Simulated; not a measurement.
Relaxation path of C3H9OSi (intended: SMILES C[Si](C)(C)[O]) (positions of C1 and O5 exchanged). Method: B3LYP (VWN5)/def2-TZVP, unrestricted.

SMILES: C[Si](C)(C)[O]
```xyz
14

C      0.3822     0.5987     2.1425
Si     0.1304     0.1557     0.7022
C      1.6585    -0.5120    -0.2936
C     -1.2571    -1.1661     0.3975
O     -0.4733     1.5763    -0.5102
H     -0.5559     1.2152    -1.5273
H     -1.4331     1.9227    -0.1472
H      0.2493     2.3787    -0.4495
H      2.2030    -1.1804     0.3637
H      1.3539    -1.0457    -1.1873
H      2.3035     0.3164    -0.5647
H     -1.6786    -1.0965    -0.5999
H     -2.0386    -1.0036     1.1304
H     -0.8441    -2.1594     0.5432
```
Charge 0, spin multiplicity 2.

Energy above the end point at the optimiser's evaluations (trial steps that it rejected included):

```
evaluation | kcal/mol
        1 | ############################## 184.05
        4 | ##################### 131.87
        6 | #################### 120.37
        9 | ################ 95.24
       11 | ########## 58.63
       14 | ##### 31.57
       16 | ### 21.25
       19 | # 6.47
       22 |  2.78
       24 |  1.17
       27 |  0.20
       29 |  0.10
       32 |  0.09
       35 |  0.02
       37 |  0.01
       40 |  0.00
       42 |  0.00
       45 |  0.00
       47 |  0.00
       50 |  0.00
```

Distances along the way (Å):

| evaluation | C1–H7 | C1–H6 | Si2–O5 | O5–H6 |
|---|---|---|---|---|
| 1 | 3.21 | 3.84 | 1.96 | 1.08 |
| 10 | 2.39 | 3.43 | 2.87 | 1.00 |
| 20 | 2.45 | 3.62 | 3.53 | 0.99 |
| 30 | 2.35 | 3.75 | 3.42 | 0.96 |
| 40 | 2.38 | 3.77 | 3.42 | 0.96 |
| 50 | 2.39 | 3.77 | 3.42 | 0.96 |

Outcome: it ends as a complex of C3H7Si + H2O (closest contact C1···H7 2.4 Å); minimum of the loosely bound pieces (C1). Which piece holds the spin is not read from the run. Distances between the pieces and their soft modes are only loosely converged. Another start of this set ends 64.5 kcal/mol lower at this level (the intended structure, SMILES C[Si](C)(C)[O]; Cs). <S²> = 0.76.
